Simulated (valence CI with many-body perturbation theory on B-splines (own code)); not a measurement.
Values are calculated unless marked as measured or tabulated.
# From CI to CI+MBPT in Bk58+

Level of theory: configuration interaction combined with many-body perturbation theory (CI+MBPT): three valence electrons over a frozen Dirac-Fock core [Kr], radial functions for each j: 9 s, 9 p, 10 d, 8 f, 5 g, 3 h, 1 i, with the one-electron correlation potential Σ1 (screened to all orders), the two-electron term Σ2, the three-electron term Σ3, Breit, model QED; selected single and double excitations, second order for the rest (own B-spline code, finite nucleus).

No measured spectrum was set against this ion. As an estimate, large intervals hold to a few tenths of a per cent, small ones and those within an open d or f shell to about a per cent. The list stops below the first excitations out of the core. Only levels of the ground parity were solved; by the run's estimate the other parity begins above the list, which can be wrong where configurations are misplaced.

Each rung adds one term. CI alone is the Dirac-Coulomb CI over the frozen core; QED comes last and gives the full result, which names the levels. Energies are above (4d3/2^3) J=3/2 on the same rung, in eV.

Levels are named by their leading jj configuration (3d3/2^4 stands for four electrons in 3d with j = 3/2), which in mixed levels can hold well under half, so a name can repeat and another be missing. Letters in brackets count levels of one name in rising energy.

```tsv
Level	CI alone	+ Σ1	+ Σ2	+ Σ3	+ Breit	Full
(4d3/2^2 4d5/2) J=5/2 [a]	73.15	73.34	73.47	73.49	72.18	72.36
(4d3/2^2 4d5/2) J=3/2	76.20	76.40	76.43	76.50	75.27	75.45
(4d3/2^2 4d5/2) J=9/2	79.90	80.10	79.83	79.83	78.15	78.33
(4d3/2^2 4d5/2) J=7/2	79.97	80.17	80.00	79.97	78.42	78.60
(4d3/2^2 4d5/2) J=1/2	79.56	79.76	79.73	79.79	78.51	78.69
(4d3/2^2 4d5/2) J=5/2 [b]	93.66	93.87	93.61	93.55	92.28	92.47
(4d3/2 4d5/2^2) J=7/2 [a]	151.33	151.73	151.96	151.97	149.32	149.68
(4d3/2 4d5/2^2) J=9/2	154.87	155.27	155.32	155.33	152.46	152.82
(4d3/2 4d5/2^2) J=3/2 [a]	156.62	157.01	157.30	157.28	154.82	155.18
(4d3/2 4d5/2^2) J=1/2	158.50	158.89	159.09	159.13	156.61	156.98
(4d3/2 4d5/2^2) J=5/2 [a]	158.90	159.30	159.31	159.26	156.73	157.09
(4d3/2 4d5/2^2) J=11/2	160.79	161.19	160.93	160.92	157.85	158.21
(4d3/2 4d5/2^2) J=7/2 [b]	165.19	165.59	165.37	165.32	162.56	162.92
(4d3/2 4d5/2^2) J=5/2 [b]	165.18	165.58	165.47	165.39	162.76	163.13
(4d3/2 4d5/2^2) J=3/2 [b]	176.35	176.75	176.90	176.80	174.38	174.75
```

Task: How does the ionisation energy move along the ladder, and which term matters most?

Result: CI alone 3709.7, + Σ1 3712.9, + Σ2 3714.9, + Σ3 3714.9, + Breit 3711.3, + QED 3711.5 eV. The largest step is Breit, -3.6 eV. NIST lists 3709 ± 6 eV (theoretical).

Time and hardware: the run behind this took 63 s of wall time on one thread of Arm Neoverse V1. The host was shared, so the time is rough.
